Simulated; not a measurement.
Consider the formal hydrolysis of a B–Cl bond: `O[B-]1(Cl)OC=CC=[O+]1` + H₂O → `O[B-]1(O)OC=CC=[O+]1` + HCl.

Program: an electronic-structure code. Geometries: PBE0-D4/def2-TZVP. ΔE: electronic, gas phase. CBS: MP2 limit from def2 TZ/QZ plus the TZ coupled-cluster correction, frozen cores. This one scheme is used for every species. DFT in def2-TZVPP. One conformer a species, not always the lowest.

```csv
level,ΔE (kcal/mol)
ωB97X-V,-2.1
HF/def2-TZVPP,-4.2
MP2/def2-TZVPP,-1.3
CCSD/def2-TZVPP,-3.4
CCSD(T)/def2-TZVPP,-2.9
HF/def2-QZVPP,-4.1
SCS-MP2/def2-QZVPP,-1.4
MP2/CBS(def2),0.5
```

Q: What does CCSD(T)/CBS give? (Best estimate.)

A: Computed: -1.1 kcal/mol. The listed levels differ from it by -1.0, -3.1, -0.2, -2.3, -1.8, -3.0, -0.3, 1.6 kcal/mol.

Largest T1 diagnostic among the species: 0.017.

The D4 term adds +1.2 kcal/mol with B3LYP and +0.7 kcal/mol with PBE0; it sums over pairs of atoms, weighted by their polarisabilities, and B3LYP, whose exchange is more repulsive, gets the larger term. In def2-TZVPP, CCSD(T) changes the Hartree–Fock value by +1.4 kcal/mol (the triples alone add +0.5 kcal/mol) and MP2 changes it by +2.9 kcal/mol.

B3LYP here is the variant with VWN-RPA as its local correlation; programs differ in this.

CCSD(T)/CBS has its own doubt, a few kJ/mol and more with outer-core shells, so smaller differences from it don't rank the levels.

Wall times of runs on species here (2 to 13 atoms): CCSD(T)/def2-QZVPP single point (2 runs), 0.95 to 1.4 s each on 2 threads; MP2/def2-QZVPP single point (2 runs), 8.5 to 20 s each on 2 to 8 threads, plus one NVIDIA H100 GPU for one of the runs. They ran on AMD EPYC 7B13 or AMD EPYC 7R13 (where recorded). Some hosts and some GPUs were shared with other jobs. The program was a development build.
